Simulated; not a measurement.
The numbers below are computed, except where a source is named.
Valence configurations of Es2+ (all share [Rn]). Code: a radial shooting solver on a logarithmic mesh with Libxc functionals. Model: scalar-relativistic Kohn-Sham, PBE, spin-unpolarised, spherical densities, finite nucleus; Fermi nuclear charge, rms radius 5.85 fm (estimated from 0.836 A^(1/3) + 0.57 fm). Energies are relative to 5f11; eigenvalues in eV.

| valence | E (eV) | e(5f) | e(6d) | e(7p) | e(7s) |
|---|---|---|---|---|---|
| 5f11 | 0.000 | -19.038 | - | - | - |
| 5f10 7p1 | 11.658 | -26.696 | - | -12.216 | - |
| 5f9 7p2 | 29.297 | -34.724 | - | -13.959 | - |
| 5f10.5 6d0.5 | 3.354 | -21.217 | -13.849 | - | - |
| 5f9 6d2 | 17.907 | -27.984 | -15.992 | - | - |
| 5f9 7s2 | 15.755 | -31.584 | - | - | -19.070 |
| 5f10.5 7s0.5 | 2.265 | -21.985 | - | - | -16.468 |
| 5f8 6d2 7p1 | 37.799 | -36.071 | -19.776 | -13.043 | - |
| 5f10 6d1 | 7.436 | -23.438 | -14.580 | - | - |
| 5f10 7s1 | 5.603 | -25.072 | - | - | -17.336 |

NIST lists [Rn] 5f11 as the ground configuration; this level of theory agrees among the configurations tried. The energies are those of spherical spin-averaged densities, not of single terms.

Timing: 10 timed runs behind this took 0.23 to 0.25 s of wall time each (median 0.24 s), on one thread of Arm Neoverse N1. The hosts were shared with other jobs, which can slow a run.
